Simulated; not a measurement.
Program: an electronic-structure code. Geometries: PBE0-D4/def2-TZVP. ΔE: electronic, gas phase. CCSD(T)/CBS adds triple-zeta CCSD(T) − MP2 to the extrapolated MP2 energy (def2 sets, frozen cores). This one scheme is used for every species. Functionals use def2-TZVPP. B3LYP here is the variant with VWN-RPA as its local correlation; programs differ in this. One conformer a species, not always the lowest.

Consider the ligand exchange at the Si–N bond: `C[Si@H](O)N[Si@@H](O)F` + `BO` → `BO[SiH](O)F` + `C[SiH](N)O`.

`C[Si@H](O)N[Si@@H](O)F`:

```xyz
15

C    -1.674    0.478    1.856
Si   -0.324    0.653    0.601
O    -0.856    1.700   -0.550
N     0.041   -0.913   -0.070
Si    1.238   -1.218   -1.224
O     1.523    0.237   -1.931
F     2.631   -1.711   -0.615
H    -1.934    1.455    2.271
H    -2.575    0.058    1.403
H    -1.364   -0.169    2.680
H     0.934    1.177    1.196
H    -0.274    1.774   -1.312
H    -0.615   -1.655    0.123
H     0.839   -2.274   -2.175
H     2.410    0.406   -2.252
```

`BO`:

Z-matrix (Å, degrees):
```
B
O 1 1.348
H 1 1.196 2 116.8
H 1 1.202 2 120.7 3 -180.0
H 2 0.961 1 113.5 3 180.0
```

`BO[SiH](O)F`:

```xyz
9

B     0.770   -0.764   -1.546
O    -0.164   -0.652   -0.577
Si   -0.471    0.485    0.551
O    -0.277   -0.242    1.985
F    -1.975    0.955    0.371
H     0.746   -1.740   -2.238
H     1.591    0.103   -1.693
H     0.385    1.670    0.369
H    -0.605    0.184    2.778
```

`C[SiH](N)O`:

Cartesian coordinates in Å:
```
C -0.163 1.227 -0.773
Si 0.498 -0.122 0.326
N -0.300 -1.570 -0.133
O 0.255 0.166 1.932
H 0.253 2.193 -0.477
H 0.109 1.054 -1.819
H -1.252 1.295 -0.712
H 1.981 -0.186 0.239
H -0.011 -2.467 0.220
H -0.722 -1.654 -1.042
H -0.648 0.064 2.239
```

CCSD(T)/CBS gives -4.1 kcal/mol.

Problem. Another level gave -4.3 kcal/mol. Which?
A. SCS-MP2/def2-TZVPP
B. B3LYP/def2-TZVPP
C. HF/def2-TZVPP
D. PBE0-D4/def2-TZVPP

Solution. A. SCS-MP2/def2-TZVPP -4.3, PBE0-D4 -2.6, HF/def2-TZVPP -8.1, B3LYP -5.6 kcal/mol.

Largest T1 diagnostic among the species: 0.014.

The D4 term adds +1.9 kcal/mol with B3LYP and +1.1 kcal/mol with PBE0; it sums over pairs of atoms, weighted by their polarisabilities, and B3LYP, whose exchange is more repulsive, gets the larger term. In def2-TZVPP, CCSD(T) changes the Hartree–Fock value by +4.6 kcal/mol (the triples alone add +0.7 kcal/mol) and MP2 changes it by +4.6 kcal/mol.

CCSD(T)/CBS has its own doubt, a few kJ/mol and more with outer-core shells, so smaller differences from it don't rank the levels.

Wall times of runs on species here (5 to 15 atoms): PBE0-D4/def2-TZVPP single point (4 runs), 0.65 to 3.5 s each on 2 threads, plus one NVIDIA H100 GPU for one of the runs; PBE0-D4/def2-TZVP relaxation (4 runs), 3.9 to 76 s each on 2 threads, plus one NVIDIA H100 GPU for one of the runs; CCSD(T)/def2-TZVPP single point (4 runs), 2.5 s to 2.3 min each on 2 threads, plus one NVIDIA H100 GPU for one of the runs; PBE0-D4/def2-TZVP vibrational analysis (3 runs), 13 s to 2.5 min each on 2 threads. They ran on AMD EPYC 7R13 or Arm Neoverse V2 (where recorded). Some hosts and some GPUs were shared with other jobs. The program was a development build.
